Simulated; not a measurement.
## Abstraction of Cl: CClF3 + GeH2Cl → CF3 + GeH2Cl2

Species: CClF3 `FC(F)(F)Cl`, singlet; GeH2Cl `[Cl][GeH2]`, doublet; CF3 (trifluoromethyl radical) `F[C](F)F`, doublet; GeH2Cl2 (dichlorogermane) `[Cl][GeH2][Cl]`, singlet. A radical takes Cl: the energy is the difference in strength between the C–Cl bond broken and the Ge–Cl bond made.

Shapes, held fixed at every level: PBE0-D4/def2-TZVP. Programs: an electronic-structure code. The zero-point and thermal change to 298 K, harmonic and unscaled (PBE0-D4/def2-TZVP), is +2.0 kJ/mol.

**Question.** Estimate ΔH(298 K) of this reaction.

**Answer.** The highest level, CCSD(T)/def2-TZVPP, gives ΔH(298 K) = -48.0 kJ/mol; the levels span -78.6 to -16.4. The column of differences is taken from that level and isn't an error. No measured value is set beside it here. Open shells run unrestricted. Relativity is left out for Ge. Outer-core shells of Ge are correlated, in sets that cover them unevenly. Core time is wall time times threads, on shared x86 and Arm servers, and rough.

```csv
level,kind,ΔH(298 K) (kJ/mol),less CCSD(T)/def2-TZVPP,core time (sum over the molecules)
HF/def2-SVP,Hartree–Fock,-78.6,-30.6,–
SPW92/def2-TZVPP,LDA,-16.4,+31.6,7.5 s
PBE-D4/def2-TZVPP,GGA,-35.9,+12.1,15 s
B3LYP-D4/def2-TZVPP,global hybrid,-46.3,+1.7,22 s
CCSD(T)/def2-SVP,coupled cluster or CI,-39.5,+8.5,12 s
CCSD/def2-TZVPP,coupled cluster or CI,-51.8,-3.8,–
CCSD(T)/def2-TZVPP,coupled cluster or CI,-48.0,0.0,2.1 min
```

Run times: 24 timed runs behind this (inputs of 4 to 5 atoms) took 0.7 to 32 s of wall time each (median 2.1 s), on 2 threads (processor not recorded). Among them: CCSD(T)/def2-SVP single point (4 runs), 1 to 2.4 s each; PBE0-D4/def2-TZVP vibrational analysis (4 runs), 20 to 32 s each. The times give a sense of scale, and aren't a controlled comparison. The program was a development build.
